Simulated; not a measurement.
Reactions of `[SiH3]BCl`.

Computed with an electronic-structure code on PBE0-D4/def2-TZVP structures; ΔE is electronic, products minus reactants. CCSD(T)/CBS is the MP2 limit (def2-TZVPP, def2-QZVPP) plus CCSD(T) − MP2 in def2-TZVPP, frozen cores. Small cases extrapolate CCSD(T) itself. For Ge, Mg outer-core shells are correlated without core-valence functions, which leaves a few kJ/mol of doubt a bond. Scalar relativity is left out up to krypton. Each species was taken in one conformer, which may not be the lowest.

Q: Order these by ΔE at CCSD(T)/CBS, lowest first. (Estimate.)
A. `[SiH3]BCl` + `CC(=O)O` → `CC(=O)OBCl` + SiH₄
B. `[SiH3]BCl` + `BO` → `BOB[SiH3]` + HCl
C. `[SiH3]BCl` + `[SiH3][SiH2][SiH2][SiH2][GeH3]` → `[SiH3][SiH2][SiH2][SiH2][GeH2][SiH3]` + `BCl`
D. `[SiH3]BCl` + `[OH][Mg][N]([SiH3])[SiH3]` → `[SiH3][O][Mg][N]([SiH3])[SiH3]` + `BCl`
E. `[SiH3]BCl` + `CC1(O)C[SiH2]1` → `OB([SiH3])Cl` + `CC1C[SiH2]1`
F. `[SiH3]BCl` + `C#N` → `N#C[SiH3]` + `BCl`
G. `[SiH3]BCl` + `BSC(=N)[SiH3]` → `N=C([SiH3])S[SiH3]` + `BBCl`
H. `[SiH3]BCl` + `B[SiH2]N` → `B[SiH2]N[SiH3]` + `BCl`

A: E (-2.35 eV), D (-1.49 eV), A (-1.30 eV), H (-0.76 eV), F (-0.59 eV), C (-0.47 eV), B (-0.08 eV), G (+0.44 eV).

Largest T1 diagnostic: 0.015, for `BSC(=N)[SiH3]`.

Extrapolated directly: `[SiH3]BCl` + `C#N` → `N#C[SiH3]` + `BCl`.

Wall-clock times of runs on species here: PBE0-D4/def2-TZVP vibrational analysis (18 runs), 1.5 s to 3.8 min each. They ran on 2 to 4 threads of various AMD EPYC, Arm Neoverse and Intel Xeon processors (where recorded), plus one NVIDIA H100 GPU for one of the runs. Some shared hosts and GPUs; development build.
